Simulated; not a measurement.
All-electron atom: Mn3+ in [Ar] 3d4. Calculated with a radial shooting solver on a logarithmic mesh with Libxc functionals: scalar-relativistic Kohn-Sham, PBE, spin-polarised, spherical densities, finite nucleus; open shells are filled with parallel spins first; Fermi nuclear charge, rms radius 3.7057 fm.

X-ray form factor f0, the Fourier transform of the density (f0(0) = 22):

| sin(theta)/lambda (1/angstrom) | f0 (electrons) |
|---|---|
| 0.05 | 21.759 |
| 0.1 | 21.069 |
| 0.15 | 20.012 |
| 0.2 | 18.703 |
| 0.25 | 17.261 |
| 0.3 | 15.793 |
| 0.4 | 13.070 |
| 0.5 | 10.882 |
| 0.6 | 9.278 |
| 0.8 | 7.378 |
| 1 | 6.355 |
| 1.25 | 5.393 |
| 1.5 | 4.485 |
| 2 | 2.963 |

The calculation behind this took 0.18 s (wall time) on one thread (processor not recorded).
